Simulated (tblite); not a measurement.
Run record: tight-binding relaxation, `CC(C)O[SiH2]O[SiH2]F`.

Computed with GFN2-xTB geometry optimisation, gas phase (tblite 0.8.0). Start geometry: from a force field or distance geometry. The command runs a driver script over a list of jobs; the input below is this job's line of settings and its coordinates in Å.

Command:
```bash
OMP_NUM_THREADS=1 python probes_run.py task.json out
```

Input:
```
{"job": {"kind": "relax", "xc": "GFN2-xTB", "basis": "xTB"}, "charge": 0, "multiplicity": 1}
C     -2.610300    -0.775600    -0.050300
C     -1.379900    -0.092200    -0.572400
C     -1.813400     1.257400    -1.110900
O     -0.488300     0.161500     0.449400
Si     1.038100    -0.538500     0.148800
O      2.096100     0.802100    -0.163700
Si     3.652900     0.309500     0.318700
F      3.516400    -0.695700     1.661700
H     -3.178200    -1.097100    -0.971200
H     -2.408300    -1.689700     0.566300
H     -3.221300    -0.052900     0.547000
H     -0.944000    -0.702100    -1.399200
H     -1.226500     1.530700    -1.980900
H     -2.884800     1.195000    -1.411200
H     -1.613200     2.006500    -0.323500
H      1.068000    -1.406800    -1.013800
H      1.584700    -1.271300     1.285600
H      4.277100    -0.356800    -0.841400
H      4.524800     1.425200     0.715300
```

Output:
```
step      E/eV     max force
  0    -776.69118    3.713
  1    -777.19794    2.118
  2    -777.45382    1.619
  3    -777.54427    0.896
  4    -777.64581    0.727
  5    -777.70822    0.757
  6    -777.83309    0.809
  7    -777.90313    0.523
  8    -777.93559    0.363
  9    -777.96404    0.465
... (119 lines left out)
129    -778.36794    0.031
130    -778.36804    0.026
131    -778.36815    0.026
132    -778.36823    0.019
133    -778.36829    0.015
134    -778.36833    0.016
135    -778.36838    0.017
136    -778.36843    0.015
137    -778.36847    0.011
138    -778.36850    0.009
```

«max force» is the largest atomic force in eV/Å.

Q: From which step on does the largest force stay under 0.1 eV/Å, and how much energy is left to gain from there?

A: From step 48 (0.092 eV/Å), 29.8 meV above the end.

Main results: energy lowered by 38.7 kcal/mol over 138 steps; largest atomic force 0.009 eV/Å at the end.

Q: Where do the atoms end?

A: 0.747 Å rms from the input after alignment:
```
atom  x, y, z in Å
C1    -2.3138   -0.6588    0.1253
C2    -1.4434   -0.0194   -0.9505
C3    -1.9247    1.3890   -1.2888
O4    -0.1022    0.0672   -0.5478
Si5    0.8873   -1.0205    0.1028
O6     2.3238   -0.2825    0.0421
Si7    3.7065    0.4108    0.4439
F8     4.3721   -0.4921    1.5950
H9    -3.3529   -0.6668   -0.1921
H10   -1.9899   -1.6799    0.3083
H11   -2.2281   -0.0951    1.0504
H12   -1.4845   -0.6448   -1.8549
H13   -1.2822    1.8286   -2.0468
H14   -2.9449    1.3586   -1.6613
H15   -1.8869    2.0132   -0.3997
H16    1.0228   -2.2249   -0.7148
H17    0.5667   -1.3073    1.4990
H18    4.5854    0.3247   -0.7060
H19    3.4791    1.7092    1.0502
```

The run took 1.2 s of wall time on one thread of an Arm Neoverse V1, shared host with 32 logical CPUs at a one-minute load of 30.
Labels such as C1 count atoms from 1, the log's own numbers from 0.
